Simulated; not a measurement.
The numbers below are computed, except where a source is named.
Valence configurations of Am (all share [Rn]). Level of theory: Dirac Kohn-Sham, LDA (Slater exchange, Perdew-Wang correlation), spin-unpolarised, spherical densities, finite nucleus; open shells are shared between the two j in proportion to 2j + 1; Fermi nuclear charge, rms radius 5.9048 fm (a radial shooting solver on a logarithmic mesh with Libxc functionals). Energies are relative to 5f7 7s2; eigenvalues in eV.

valence,E (eV),e(5f5/2),e(5f7/2),e(6d3/2),e(6d5/2),e(7p1/2)
5f7 7s2,0.000,-3.281,-2.125,-,-,-
5f7 6d0.5 7s1.5,1.346,-3.028,-1.874,-1.526,-1.125,-
5f6 6d1 7s2,2.424,-6.699,-5.450,-2.640,-2.075,-
5f7 6d1 7s1,2.707,-2.840,-1.689,-1.444,-1.060,-
5f7 7s1 7p1,3.114,-4.802,-3.641,-,-,-2.238
5f7 6d1 7p1,5.670,-4.163,-3.007,-2.482,-2.036,-2.129
5f6 7s1 7p2,7.836,-10.630,-9.367,-,-,-3.298
5f5 7s2 7p2,13.055,-15.770,-14.411,-,-,-3.761

NIST lists [Rn] 5f7 7s2 as the ground configuration; this level of theory agrees among the configurations tried. The energies are those of spherical spin-averaged densities, not of single terms. No valid solution was reached for [Rn] 5f8 7s1; [Rn] 5f9.

Run times: 10 timed runs behind this (2 unconverged or failed) lasted 0.26 to 2.6 s of wall time each (median 0.3 s), on one thread (processor not recorded).
